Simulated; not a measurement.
Values are calculated unless marked as measured or tabulated.
Ionisation ladder of nobelium, from No XLV to No LXVI. Each ion is in the ground configuration listed by NIST, and IE = E(next ion) - E(this ion). Code: a radial shooting solver on a logarithmic mesh with Libxc functionals. Model: scalar-relativistic Kohn-Sham, r2SCAN, spin-polarised, spherical densities, finite nucleus; open shells are filled with parallel spins first (spin-orbit coupling, left out, can overturn this in heavy ions); meta-GGA in the generalised Kohn-Sham scheme; Fermi nuclear charge, rms radius 5.9 fm (estimated from 0.836 A^(1/3) + 0.57 fm).

| species | configuration | E (hartree) | IE, Delta-SCF (eV) | -e(HOMO) (eV) | HOMO | IE, NIST (eV) | kind | error (eV) |
|---|---|---|---|---|---|---|---|---|
| No XLV | [Kr] 4d10 4f12 | -35440.9180 | 2246.3 | 2208.5 | 4f down | 2110 | theory | +136.3 |
| No XLVI | [Kr] 4d10 4f11 | -35358.3680 | 2324.5 | 2286.3 | 4f down | 2200 | theory | +124.5 |
| No XLVII | [Kr] 4d10 4f10 | -35272.9448 | 2403.5 | 2365.0 | 4f down | 2290 | theory | +113.5 |
| No XLVIII | [Kr] 4d10 4f9 | -35184.6179 | 2483.3 | 2444.4 | 4f down | 2380 | theory | +103.3 |
| No XLIX | [Kr] 4d10 4f8 | -35093.3580 | 2563.9 | 2524.7 | 4f down | 2470 | theory | +93.9 |
| No L | [Kr] 4d10 4f7 | -34999.1376 | 2672.5 | 2632.1 | 4f up | 2570 | theory | +102.5 |
| No LI | [Kr] 4d10 4f6 | -34900.9254 | 2756.3 | 2715.5 | 4f up | 2680 | theory | +76.3 |
| No LII | [Kr] 4d10 4f5 | -34799.6329 | 2841.0 | 2799.8 | 4f up | 2760 | theory | +81.0 |
| No LIII | [Kr] 4d10 4f4 | -34695.2286 | 2926.5 | 2884.9 | 4f up | 2860 | theory | +66.5 |
| No LIV | [Kr] 4d10 4f3 | -34587.6821 | 3012.8 | 2970.9 | 4f up | 2950 | theory | +62.8 |
| No LV | [Kr] 4d10 4f2 | -34476.9638 | 3099.9 | 3057.6 | 4f up | 3050 | theory | +49.9 |
| No LVI | [Kr] 4d10 4f1 | -34363.0456 | 3187.7 | 3145.1 | 4f up | 3140 | theory | +47.7 |
| No LVII | [Kr] 4d10 | -34245.9014 | 3672.2 | 3635.1 | 4d | 3627 | theory | +45.2 |
| No LVIII | [Kr] 4d9 | -34110.9497 | 3753.2 | 3716.0 | 4d down | 3705 | theory | +48.2 |
| No LIX | [Kr] 4d8 | -33973.0206 | 3834.4 | 3797.1 | 4d down | 3790 | theory | +44.4 |
| No LX | [Kr] 4d7 | -33832.1088 | 3915.7 | 3878.3 | 4d down | 3878 | theory | +37.7 |
| No LXI | [Kr] 4d6 | -33688.2113 | 3997.0 | 3959.6 | 4d down | 3962 | theory | +35.0 |
| No LXII | [Kr] 4d5 | -33541.3257 | 4108.3 | 4069.6 | 4d up | 4045 | theory | +63.3 |
| No LXIII | [Kr] 4d4 | -33390.3470 | 4192.5 | 4153.7 | 4d up | 4234 | theory | -41.5 |
| No LXIV | [Kr] 4d3 | -33236.2749 | 4276.8 | 4237.9 | 4d up | 4320 | theory | -43.2 |
| No LXV | [Kr] 4d2 | -33079.1043 | 4361.2 | 4322.3 | 4d up | 4413 | theory | -51.8 |
| No LXVI | [Kr] 4d1 | -32918.8324 | 4445.7 | 4406.7 | 4d up | 4500 | theory | -54.3 |

Reference values: NIST Atomic Spectra Database (exp. = measured, semi-emp. = semi-empirical, theory = theoretical value adopted there). The ionisation energy per charge of the ion left behind rises most, in proportion, at No LVII ([Kr] 4d10), from 56.922 to 64.425 eV. Open shells are spherical and high-spin; term and fine-structure splittings are not resolved. Spin-orbit splitting is averaged out at the scalar-relativistic level.

Cost: 23 timed runs behind this took 0.17 to 0.2 s of wall time each (median 0.19 s), on one thread (processor not recorded).
